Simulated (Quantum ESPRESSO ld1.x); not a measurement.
As14+, configuration [Ar] 4s1 (not the ground configuration). Calculated with ld1.x of Quantum ESPRESSO 7.5: Dirac Kohn-Sham, PBE, spin-unpolarised, spherical densities, point nucleus.

Normalised radial functions P(r) = r R(r) (large component), r in bohr:

r	2p3/2	3p3/2	4s1/2
0.001949	0.0039	0.0018	0.0582
0.002477	0.0063	0.0030	0.0722
0.003175	0.0102	0.0048	0.0896
0.004068	0.0164	0.0077	0.1105
0.005172	0.0259	0.0122	0.1342
0.006628	0.0414	0.0194	0.1620
0.008425	0.0647	0.0304	0.1917
0.0108	0.1019	0.0478	0.2233
0.01384	0.1587	0.0744	0.2528
0.01759	0.2405	0.1127	0.2746
0.02254	0.3635	0.1699	0.2827
0.02888	0.5375	0.2503	0.2662
0.03672	0.7647	0.3540	0.2161
0.04705	1.0644	0.4875	0.1198
0.06029	1.4192	0.6380	-0.0239
0.07665	1.7815	0.7754	-0.1951
0.09822	2.1101	0.8626	-0.3674
0.1249	2.2965	0.8306	-0.4679
0.16	2.2634	0.6082	-0.4262
0.205	1.9605	0.1590	-0.1862
0.2607	1.4638	-0.4422	0.1983
0.334	0.8893	-1.0716	0.5843
0.4281	0.4218	-1.4722	0.6949
0.5442	0.1521	-1.4697	0.3566
0.6973	0.0359	-1.0975	-0.3504
0.8936	0.0051	-0.5966	-0.9921
1.136	0.0004	-0.2320	-1.1412
1.456	0.0000	-0.0557	-0.7953
1.851	0.0000	-0.0081	-0.3485
2.371	0.0000	-0.0005	-0.0840
3.039	0.0000	0.0000	-0.0100

2p3/2: eigenvalue -1783.3 eV, 0 radial nodes, <r> = 0.177 bohr, 90 % of the charge inside 0.289 bohr. 3p3/2: eigenvalue -541.21 eV, 1 radial node at r = 0.220 bohr, <r> = 0.530 bohr, 90 % of the charge inside 0.789 bohr. 4s1/2: eigenvalue -272.91 eV, 3 radial nodes at r = 0.0581, 0.232, 0.622 bohr, <r> = 1.10 bohr, 90 % of the charge inside 1.55 bohr.

The run behind this took 0.74 s (wall time) on one thread (processor not recorded).
